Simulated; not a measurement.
Consider the formal exchange of groups at a B–N bond: `NB1CS1` + `CNC[TeH]` → `[TeH]B1CS1` + `CNCN`.

Program: an electronic-structure code. Geometries: PBE0-D4/def2-TZVP. ΔE: electronic, gas phase. CBS: MP2 limit from def2 TZ/QZ plus the TZ coupled-cluster correction, frozen cores. Elements past krypton have def2 core potentials. For Te outer-core shells are correlated without core-valence functions, which leaves a few kJ/mol of doubt a bond. Each species was taken in one conformer, which may not be the lowest.

`NB1CS1`:

```xyz
8

N     0.738    0.174    1.305
B     0.192    0.249    0.040
C    -0.739   -0.386   -0.994
S     0.146    1.197   -1.452
H     1.382    0.858    1.663
H     0.523   -0.570    1.944
H    -0.426   -1.245   -1.582
H    -1.817   -0.278   -0.924
```

`CNC[TeH]`:

Z-matrix (Å, degrees):
```
C
N 1 1.449
H 1 1.091 2 109.5
H 1 1.102 2 113.9 3 -121.6
H 1 1.093 2 109.4 3 117.8
C 2 1.435 1 112.9 3 177.8
H 2 1.012 1 111.0 3 53.6
Te 6 2.159 2 109.0 1 175.3
H 6 1.099 2 115.7 1 -64.6
H 6 1.091 2 109.3 1 58.0
H 8 1.658 6 93.8 2 135.4
```

`[TeH]B1CS1`:

Z-matrix (Å, degrees):
```
C
B 1 1.531
S 1 1.857 2 61.2
H 1 1.086 2 120.8 3 -102.6
H 1 1.086 2 120.8 3 102.6
Te 2 2.101 1 149.1 3 -180.0
H 6 1.659 2 93.8 1 -0.0
```

`CNCN`:

```xyz
12

C    -0.162   -1.299    0.607
N    -0.822   -0.041    0.335
C    -0.177    0.753   -0.697
N     1.035    1.409   -0.281
H     0.820   -1.117    1.051
H    -0.740   -1.873    1.334
H    -0.012   -1.926   -0.289
H    -1.788   -0.203    0.082
H     0.071    0.152   -1.588
H    -0.895    1.516   -1.010
H     1.787    0.746   -0.146
H     0.884    1.884    0.601
```

```json
{"level": "HF/def2-SVP", "ΔE (eV)": "0.69"}
{"level": "CCSD/CBS(def2)", "ΔE (eV)": "0.70"}
```

Question: What does CCSD(T)/CBS give? (Best estimate.)

Answer: Computed: +0.68 eV. The listed levels differ from it by 0.01, 0.02 eV.

Largest T1 diagnostic among the species: 0.014.

At CCSD(T), def2-SVP lies −0.11 eV from the extrapolated value and def2-TZVPP −0.03 eV. In def2-TZVPP, CCSD(T) changes the Hartree–Fock value by −0.10 eV (the triples alone add −0.03 eV) and MP2 changes it by −0.10 eV.

CCSD(T)/CBS has its own doubt, a few kJ/mol and more with outer-core shells, so smaller differences from it don't rank the levels.

Wall times of runs on species here (7 to 12 atoms): PBE0-D4/def2-TZVPP single point (4 runs), 2.8 to 3.7 s each; CCSD(T)/def2-SVP single point (4 runs), 2.3 to 7 s each; PBE0-D4/def2-TZVP relaxation (4 runs), 25 to 39 s each; PBE0-D4/def2-TZVP vibrational analysis (4 runs), 1.7 to 2.9 min each; CCSD(T)/def2-TZVPP single point (4 runs), 57 s to 8.4 min each. They ran on 2 to 4 threads of Arm Neoverse V1 or Arm Neoverse V2 (where recorded). Some hosts were shared, and the program was a development build.
